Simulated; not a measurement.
A set of 12 reactions (ligand exchange), with CCSD(T)/CBS values in kJ/mol:

| reaction | ΔE |
| --- | --- |
| `[CH3][SnH]([OH])[F]` + HBr → `[CH3][SnH]([F])[Br]` + H₂O | -84.8 |
| `C/N=C(\C)BO` + H₂Te → `OB[TeH]` + `C/C=N/C` | -53.3 |
| `[CH3][InH][CH2]Cl` + `O[SiH3]` → `[CH3][InH][O][SiH3]` + `CCl` | -89.8 |
| `C[SiH](F)[SiH2]F` + NH₃ → `N[SiH](F)[SiH2]F` + CH₄ | -69.2 |
| `[CH3][Ge]([NH2])([F])[Cl]` + H₂S → `[CH3][Ge]([NH2])([F])[SH]` + HCl | 33.8 |
| `F/C=C/[SiH3]` + `C[Si](O)(O)Br` → `C[Si](O)(Br)O[SiH3]` + `C=CF` | -98.4 |
| `[BH2][AlH][O]C` + `C[SiH2]O` → `[BH2][AlH][O][SiH2]C` + CH₃OH | -29.4 |
| `[NH2][Al]([NH2])[SH]` + `O[SiH3]` → `[NH2][Al]([NH2])[O][SiH3]` + H₂S | -50.0 |
| `O=[CH][GaH2]` + `[SiH3]N[SiH3]` → `[SiH3][N]([SiH3])[GaH2]` + `C=O` | -94.1 |
| `BB1BO1` + `NCS` → `BNCS` + `B1BO1` | -157.0 |
| `B[SiH2][SiH3]` + `O[SiH2]S` → `BO[SiH2]S` + `[SiH3][SiH3]` | -148.3 |
| `C#C[O][GeH2][SiH3]` + CH₃NH₂ → `C[NH][GeH2][SiH3]` + `C#CO` | 43.1 |

Program: an electronic-structure code. Geometries: PBE0-D4/def2-TZVP. ΔE: electronic, gas phase. CCSD(T)/CBS is the MP2 limit (def2-TZVPP, def2-QZVPP) plus CCSD(T) − MP2 in def2-TZVPP, frozen cores. This one scheme is used for every species. Double bonds are as drawn, so ΔE can hold a change between cis and trans. Functionals use def2-TZVPP. B3LYP here is the variant with VWN-RPA as its local correlation; programs differ in this. Elements past krypton have def2 core potentials. For Br, Ga, Ge, In, Sn, Te outer-core shells are correlated without core-valence functions, which leaves a few kJ/mol of doubt a bond. Scalar relativity is left out up to krypton. One conformer a species, not always the lowest.

(1) Give the mean, mean absolute and largest difference (level minus CCSD(T)/CBS, kJ/mol) for: r2SCAN-D4, PBE0-D4, B3LYP-D4, ωB97X-V, B2PLYP, PBE, B3LYP, HF/def2-TZVPP, SCS-MP2/def2-TZVPP, CCSD/def2-TZVPP, CCSD(T)/def2-TZVPP, HF/CBS(def2), MP2/CBS(def2), CCSD/CBS(def2). (Best estimate.)

The largest T1 diagnostic in the set is 0.017, for `BB1BO1` (customary mark 0.02).

CCSD(T)/CBS is a level of theory with its own doubt, and the functionals carry their triple-zeta basis error, so these figures describe this set and don't rank the functionals.

Results:

(1) Computed: 
```
             level  mean  mean absolute  largest
         r2SCAN-D4   3.3            4.2     10.5
           PBE0-D4   4.1            5.1     10.7
          B3LYP-D4   0.6            3.8      8.9
           ωB97X-V   2.6            3.3      9.1
            B2PLYP   0.4            4.1      8.9
               PBE   8.0            9.1     22.5
             B3LYP   2.5            5.5     20.6
     HF/def2-TZVPP  -3.8            9.6    -17.8
SCS-MP2/def2-TZVPP  -1.9            4.3     -9.0
   CCSD/def2-TZVPP  -0.1            2.2      6.5
CCSD(T)/def2-TZVPP   0.5            1.9      7.8
      HF/CBS(def2)  -4.4           10.5    -19.2
     MP2/CBS(def2)  -2.2            3.1     -7.6
    CCSD/CBS(def2)  -0.5            1.4     -2.9
```

Wall-clock times of runs on species here (2 to 14 atoms): PBE0-D4/def2-TZVPP single point (46 runs), 0.2 to 14 s each on 2 to 4 threads, plus one NVIDIA H100 GPU for one of the runs; r2SCAN-D4/def2-TZVPP single point (46 runs), 0.45 to 18 s each on 2 to 4 threads, plus one NVIDIA H100 GPU for one of the runs; wB97X-V/def2-TZVPP single point (46 runs), 0.45 to 19 s each on 2 to 4 threads, plus one NVIDIA H100 GPU for one of the runs; PBE0-D4/def2-TZVP relaxation (46 runs), 0.6 to 81 s each on 2 to 4 threads, plus one NVIDIA H100 GPU for 4 of the runs; MP2/def2-QZVPP single point (32 runs), 3.7 to 54 s each on 2 to 4 threads, plus one NVIDIA H100 GPU for 4 of the runs; PBE0-D4/def2-TZVP vibrational analysis (40 runs), 0.8 s to 5 min each on 2 to 4 threads, plus one NVIDIA H100 GPU for 2 of the runs. They ran on various AMD EPYC, Arm Neoverse and Intel Xeon processors (where recorded). Some hosts and some GPUs were shared, so the times are rough. The program was a development build.
